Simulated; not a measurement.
```yaml
crystal:
  periodic: [false, false, false]
  atoms:
    - {symbol: Fe, position_ang: [0.672741, 0.010881, -0.365928]}
    - {symbol: C, position_ang: [0.603789, -1.144873, 1.649709]}
    - {symbol: C, position_ang: [-0.751543, -0.733432, 1.535671]}
    - {symbol: C, position_ang: [-0.786792, 0.681117, 1.532105]}
    - {symbol: C, position_ang: [0.546799, 1.159630, 1.644662]}
    - {symbol: C, position_ang: [1.409843, 0.028036, 1.717067]}
    - {symbol: H, position_ang: [0.964374, -2.171685, 1.709847]}
    - {symbol: H, position_ang: [-1.616920, -1.391323, 1.458886]}
    - {symbol: H, position_ang: [-1.683578, 1.295112, 1.452571]}
    - {symbol: H, position_ang: [0.856135, 2.203140, 1.703415]}
    - {symbol: H, position_ang: [2.492222, 0.055071, 1.840817]}
    - {symbol: I, position_ang: [2.574639, 0.040321, -2.096706]}
    - {symbol: P, position_ang: [-0.454085, 1.830697, -1.478833]}
    - {symbol: F, position_ang: [0.290141, 3.219210, -1.338019]}
    - {symbol: F, position_ang: [-1.898122, 2.312332, -1.018714]}
    - {symbol: F, position_ang: [-0.703148, 1.838939, -3.040579]}
    - {symbol: P, position_ang: [-0.404306, -1.834369, -1.483008]}
    - {symbol: F, position_ang: [-0.651739, -1.838970, -3.044975]}
    - {symbol: F, position_ang: [-1.835951, -2.355942, -1.027992]}
    - {symbol: F, position_ang: [0.375491, -3.203881, -1.349984]}
basis:
  gaussian: {orbitals: def2-TZVP, initial_orbitals: start.molden}
magnetization: {spin_polarized: true, initial_magnetization: 4}
hamiltonian: {xc: pbe0, dispersion: d4}
scf: {omitted_lower_state_checks: [starts]}
output: {orbitals: {seedname: orbitals}}
```

The file start.molden holds the orbitals of an earlier run on this structure, at another level or in another basis.

```sh
$ dft run in.yaml --threads 6 --pin off --events-out ev --progress --plain --max-ram 7833MiB
```

(1) Does this run fit into the memory that it is given?

Answers

(1) No. It has 540 basis functions, and the program plans for 11 GiB where 8 GiB are given.

The PBE0-D4/def2-TZVP single point behind this (20 atoms in its input) lasted 9 s of wall time on 6 threads of Intel Xeon at 2.7 GHz. The host was shared with other jobs. The program was a development build.
